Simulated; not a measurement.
Hg III, 78 electrons, occupied as [Xe] 4f14 5d10.

Method: scalar-relativistic Kohn-Sham, PBE, spin-polarised, spherical densities, point nucleus; computed with a radial shooting solver on a logarithmic mesh with Libxc functionals.

Energy parts (eV):
part                       energy
total                  -533931.53
kinetic                 599559.79
electron-nucleus      -1328868.07
Hartree                 205439.95
exchange-correlation    -10063.19

Orbitals (lengths in bohr, moments of r in powers of bohr):
orbital  occ.  eigenvalue (eV)      <r^2>      <r>
1s          2        -83207.50  0.0003805  0.01658
2s          2        -14762.47   0.005793  0.06991
2p          6        -12730.15   0.004898  0.06328
3s          2        -3517.788    0.03732   0.1806
3p          6        -2930.748    0.03848   0.1821
3d         10        -2313.859    0.03187   0.1650
4s          2        -788.4324     0.1798   0.3992
4p          6        -596.0161     0.2057   0.4254
4d         10        -367.9125     0.2327   0.4489
4f         14        -115.0562     0.2811   0.4826
5s          2        -137.3998     0.9123   0.9019
5p          6         -85.7856      1.221    1.039
5d         10         -28.7818      2.432    1.442
6s          0         -23.3585      6.346    2.377
6p          0         -14.8555      10.42    3.044

The highest occupied level is 5d at -28.782 eV. The density falls to 0.001 e/bohr^3 at r = 3.45 bohr. For comparison, the ionisation energy in NIST's Atomic Spectra Database is 34.49 eV (measured). In exact Kohn-Sham theory the highest level is minus the ionisation energy, but local and semilocal functionals leave it too shallow, through self-interaction and a potential that decays too fast; potentials with the right tail come closer.

Cost: the run behind this needed 3 s of wall time on one thread (processor not recorded).
